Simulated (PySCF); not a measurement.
Two species compared at the same levels of theory.

First species: C6H10O2.
SMILES: `O=C1CCC(O)CC1`

Second species: 3,4-dihydro-2-methoxy-2H-pyran, C6H10O2.
SMILES with atom numbers: `[CH3:1][O:2][C@@H:3]1[CH2:4][CH2:5][CH:6]=[CH:7][O:8]1` (hydrogens: H9, H10, H11 on C1; H12 on C3; H13, H14 on C4; H15, H16 on C5; H17 on C6; H18 on C7)

Levels: CAM-B3LYP/def2-SVPD for HOMO energy, LUMO energy, HOMO–LUMO gap and static isotropic polarisability; TDDFT CAM-B3LYP/def2-SVPD for lowest singlet excitation; TDA CAM-B3LYP/def2-SVPD for lowest triplet excitation (Tamm–Dancoff). Geometries: GFN2-xTB. Each structure is a single optimised conformer of the isolated species, non-relativistic unless stated. Electronic properties by PySCF.

```json
{"property": "HOMO energy", "column X": "-8.48 eV", "column Y": "-7.82 eV"}
{"property": "LUMO energy", "column X": "0.53 eV", "column Y": "1.30 eV"}
{"property": "HOMO–LUMO gap", "column X": "9.01 eV", "column Y": "9.12 eV"}
{"property": "lowest singlet excitation", "column X": "4.37 eV", "column Y": "6.19 eV"}
{"property": "lowest triplet excitation (Tamm–Dancoff)", "column X": "3.81 eV", "column Y": "4.32 eV"}
{"property": "static isotropic polarisability", "column X": "74.3 au", "column Y": "77.4 au"}
```

Question: Which column belongs to which species?

Answer: Column X is the first species and column Y the second. The first has 18 atoms and 62 electrons, the second 18 and 62.

Question: How does each property change from the first species to the second?

Answer: HOMO energy +0.66 eV; LUMO energy +0.77 eV; HOMO–LUMO gap +0.11 eV; lowest singlet excitation +1.82 eV; lowest triplet excitation (Tamm–Dancoff) +0.51 eV; static isotropic polarisability +3.1 au.

On the first: The polarisability is 11.01 Å³ as a volume (1 au = 0.148185 Å³), or 1.20 au for each of the 62 electrons. No computed singlet falls in the visible range (750 to 380 nm, 1.65 to 3.26 eV); S1 lies 1.11 eV above its blue end.

On the second: No computed singlet falls in the visible range (750 to 380 nm, 1.65 to 3.26 eV); S1 lies 2.93 eV above its blue end. The 8 singlets span 6.19 to 8.03 eV, and their oscillator strengths add up to 0.31.

Run times: of two timed runs behind this (TDDFT CAM-B3LYP/def2-SVPD; inputs of 18 atoms), the shorter took 90 s of wall time and the longer 1.7 min, on one thread of Intel Xeon Platinum 8259CL (where recorded). Some hosts were shared, so the times are rough.
